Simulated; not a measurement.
Consider the ligand exchange at a B–C bond: `BC(C)(C)Cl` + `[SiH3][SiH2]N[SiH2]Cl` → `BN([SiH2][SiH3])[SiH2]Cl` + `CC(C)Cl`.

Computed with an electronic-structure code on PBE0-D4/def2-TZVP structures; ΔE is electronic, products minus reactants. CBS: MP2 limit from def2 TZ/QZ plus the TZ coupled-cluster correction, frozen cores. Functionals use def2-TZVPP. B3LYP here is the variant with VWN-RPA as its local correlation; programs differ in this. One conformer a species, not always the lowest. Close contacts that the SMILES don't draw, and that count in the energies: Cl···B 2.09 Å in `BC(C)(C)Cl`.

Q: Is it downhill or uphill in electronic energy at CCSD(T)/CBS, and by how much? (Estimate.)

A: Computed: Downhill: ΔE = -107.4 kJ/mol.

Q: What do these levels give: PBE, r2SCAN, B3LYP, HF/def2-TZVPP, MP2/def2-TZVPP, SCS-MP2/def2-TZVPP, CCSD/def2-TZVPP, CCSD(T)/def2-TZVPP, MP2/def2-QZVPP, SCS-MP2/def2-QZVPP, MP2/CBS(def2), CCSD/CBS(def2)? (Estimate.)

A: Computed: PBE -91.9, r2SCAN -95.9, B3LYP -108.1, HF/def2-TZVPP -129.4, MP2/def2-TZVPP -107.0, SCS-MP2/def2-TZVPP -112.7, CCSD/def2-TZVPP -112.6, CCSD(T)/def2-TZVPP -108.4, MP2/def2-QZVPP -106.6, SCS-MP2/def2-QZVPP -112.4, MP2/CBS(def2) -106.0, CCSD/CBS(def2) -111.6 kJ/mol.

Largest T1 diagnostic among the species: 0.012.

In def2-TZVPP, CCSD(T) changes the Hartree–Fock value by +21.0 kJ/mol (the triples alone add +4.2 kJ/mol) and MP2 changes it by +22.5 kJ/mol. From PBE to PBE0 (25 % exact exchange), in def2-TZVPP and without D4, ΔE moves by −5.8 kJ/mol.

Wall-clock times of runs on species here (11 to 15 atoms): PBE0-D4/def2-TZVPP single point (4 runs), 3.3 to 8 s each on 2 to 4 threads, plus one NVIDIA H100 GPU for one of the runs; CCSD(T)/def2-TZVPP single point (4 runs), 21 s to 8.8 min each on 2 to 4 threads, plus one NVIDIA H100 GPU for one of the runs. They ran on AMD EPYC 7R13 or Arm Neoverse V1 (where recorded). Some hosts and some GPUs were shared, so the times are rough. The program was a development build.
